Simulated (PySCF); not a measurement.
Predicted microwave data (wB97X-D/def2-SVPD in PySCF (dipole) on a GFN2-xTB geometry, gas phase) for one isomer of C7H9N:

```
Rotational constants : A = 4776, B = 1499, C = 1257 MHz
Dipole components    : |μa| = 2.80 D, |μb| = 0.00 D, |μc| = 0.43 D
Inertial defect      : -40.98 u·Å²
κ                    : -0.86
```

Task: Which structure is it? (One computed conformer of each.)
A. `C1CC(C1)=C(C)C#N`
B. `[CH3:1][CH2:2][C:3]1=[C:4]([C:5]#[N:6])[CH2:7][CH2:8]1` with C1–C2–C3–C4 -1°
C. `CC1=CC=CC(C)=N1` (2,6-lutidine)
D. `[CH3:1][CH2:2][c:3]1[cH:4][cH:5][n:6][cH:7][cH:8]1` with C1–C2–C3–C4 89°

Result: D. It is CCc1ccncc1, an asymmetric top, point group Cs. The candidates at the same level (rigid rotor, commonest isotopes):

| SMILES | A (MHz) | B (MHz) | C (MHz) | μa (D) | μb (D) | μc (D) | Δ (u·Å²) | point group | rotor |
| --- | --- | --- | --- | --- | --- | --- | --- | --- | --- |
| CC(C#N)=C1CCC1 | 3682 | 1488 | 1088 | 4.01 | 2.59 | 0.01 | -12.58 | near Cs | asymmetric top |
| CCC1=C(C#N)CC1 | 2322 | 2185 | 1158 | 4.72 | 0.46 | 0.00 | -12.60 | Cs | asymmetric top |
| CCc1ccncc1 | 4776 | 1499 | 1257 | 2.80 | 0.00 | 0.43 | -40.98 | Cs | asymmetric top |
| Cc1cccc(C)n1 | 3562 | 1931 | 1272 | 0.00 | 1.60 | 0.00 | -6.26 | C2v | asymmetric top |

`Cc1cccc(C)n1` has B 29 % too high; `CCC1=C(C#N)CC1` has A 51 % too low; `CC(C#N)=C1CCC1` has A 23 % too low. In the right answer the mirror of this Cs structure is the ac plane, so μb vanishes by symmetry. No structure here is proved a minimum.

Run times: 4 timed runs behind this (TDDFT wB97X-D/def2-SVPD; inputs of 17 atoms) needed 35 to 50 s of wall time each, on one thread of Arm Neoverse V2 (where recorded). Some hosts were shared with other jobs.
